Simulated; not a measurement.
Reactions of C₃H₆ClFSi (`C=C(CCl)[SiH2]F`).

Computed with an electronic-structure code on PBE0-D4/def2-TZVP structures; ΔE is electronic, products minus reactants. CCSD(T)/CBS is the MP2 limit (def2-TZVPP, def2-QZVPP) plus CCSD(T) − MP2 in def2-TZVPP, frozen cores. This one scheme is used for every species, atoms too. Functionals use def2-TZVPP. Open shells (•) are unrestricted, without spin–orbit coupling. Spin–orbit coupling would lower the free atoms: a little for C, Cl, F, Si. Bonds to Se are less sure, by a few kJ/mol each and by 10 to 20 or more in all where they break to atoms, as the def2 sets lack core-valence functions. Scalar relativity is left out up to krypton. Each species was taken in one conformer, which may not be the lowest.

```
                                            reaction  ωB97X-V (eV)  MP2/CBS(def2) (eV)
     `C=C(CCl)[SiH2]F` + H₂ → `C=C([SiH3])CCl` + H–F          1.21                1.22
      `C=C(CCl)[SiH2]F` + H₂ → `C=C(C)[SiH2]F` + HCl         -0.84               -0.79
`C=C(CCl)[SiH2]F` + H₂Se → `F[SiH2][SeH]` + `C=CCCl`         -0.63               -0.69
             `C=C(CCl)[SiH2]F` → `C=CCCl` + `F[SiH]`          2.22                2.35
    `C=C(CCl)[SiH2]F` → 3 C• + Cl• + F• + 6 H• + Si•         48.08               48.98
```

Problem. Give the CCSD(T)/CBS values in the same order. (Estimate.)

Solution. Computed: 1.18, -0.84, -0.66, 2.14, 48.03 eV.

Largest T1 diagnostic: 0.015, for `F[SiH]`.

Wall-clock times of runs on species here (2 to 12 atoms): CCSD(T)/def2-QZVPP single point (5 runs), 0.15 to 7.5 s each on 2 threads; MP2/def2-QZVPP single point (5 runs), 3.9 to 48 s each on 2 to 4 threads, plus one NVIDIA H100 GPU for one of the runs. They ran on various AMD EPYC and Arm Neoverse processors (where recorded). Some hosts and some GPUs were shared, so the times are rough. The program was a development build.
